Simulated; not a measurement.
The numbers below are computed, except where a source is named.
All-electron atom: Pm in [Kr] 4d10 4f5 5p6 6s2 5f2 (not the ground configuration).

Code: a radial shooting solver on a logarithmic mesh with Libxc functionals. Model: Dirac Kohn-Sham, LDA (Slater exchange, Perdew-Wang correlation), spin-unpolarised, spherical densities, finite nucleus; open shells fill j = l - 1/2 first; Fermi nuclear charge, rms radius 4.962 fm.

Energy parts (hartree):
total: -10015.8156
kinetic: 10825.9576
electron-nucleus: -24474.1381
Hartree: 3854.1326
exchange-correlation: -221.7677

Orbitals (lengths in bohr, moments of r in powers of bohr; r(max) is where P^2 peaks):
| orbital | occ. | eigenvalue (hartree) | <r^2> | r(max) | <r> |
|---|---|---|---|---|---|
| 1s1/2 | 2 | -1651.879 | 0.0007328 | 0.01480 | 0.02320 |
| 2s1/2 | 2 | -269.0757 | 0.01151 | 0.08403 | 0.09852 |
| 2p1/2 | 2 | -254.9760 | 0.008395 | 0.06371 | 0.08247 |
| 2p3/2 | 4 | -234.4114 | 0.009642 | 0.06925 | 0.08899 |
| 3s1/2 | 2 | -59.17148 | 0.07764 | 0.2391 | 0.2605 |
| 3p1/2 | 2 | -53.10818 | 0.07266 | 0.2259 | 0.2500 |
| 3p3/2 | 4 | -48.97446 | 0.07996 | 0.2378 | 0.2626 |
| 3d3/2 | 4 | -38.39022 | 0.06453 | 0.1897 | 0.2340 |
| 3d5/2 | 6 | -37.49317 | 0.06658 | 0.1930 | 0.2379 |
| 4s1/2 | 2 | -12.28900 | 0.3979 | 0.5526 | 0.5935 |
| 4p1/2 | 2 | -9.98261 | 0.4217 | 0.5590 | 0.6086 |
| 4p3/2 | 4 | -9.07653 | 0.4625 | 0.5846 | 0.6375 |
| 4d3/2 | 4 | -5.27418 | 0.5413 | 0.5983 | 0.6828 |
| 4d5/2 | 6 | -5.11320 | 0.5576 | 0.6067 | 0.6931 |
| 5p1/2 | 2 | -1.50596 | 2.712 | 1.381 | 1.550 |
| 5p3/2 | 4 | -1.36705 | 2.991 | 1.449 | 1.628 |
| 4f5/2 | 5 | -0.74767 | 1.159 | 0.6323 | 0.9495 |
| 4f7/2 | 0 | -0.72893 | 1.185 | 0.6374 | 0.9597 |
| 6s1/2 | 2 | -0.40055 | 12.62 | 3.053 | 3.360 |
| 5f5/2 | 2 | -0.02005 | 104.5 | 7.676 | 9.373 |
| 5f7/2 | 0 | -0.01994 | 105.3 | 7.720 | 9.409 |

The highest occupied level is 5f5/2 at -0.546 eV. The configuration is held as typed, so some empty levels lie below it. The electron density at the nucleus is 4.903e+05 e/bohr^3. Summed over all electrons, <r^2> = 267.9 bohr^2, which gives a Langevin (diamagnetic) susceptibility term of -212 x 10^-6 cm^3/mol.

The run behind this took 0.15 s on one thread (processor not recorded).
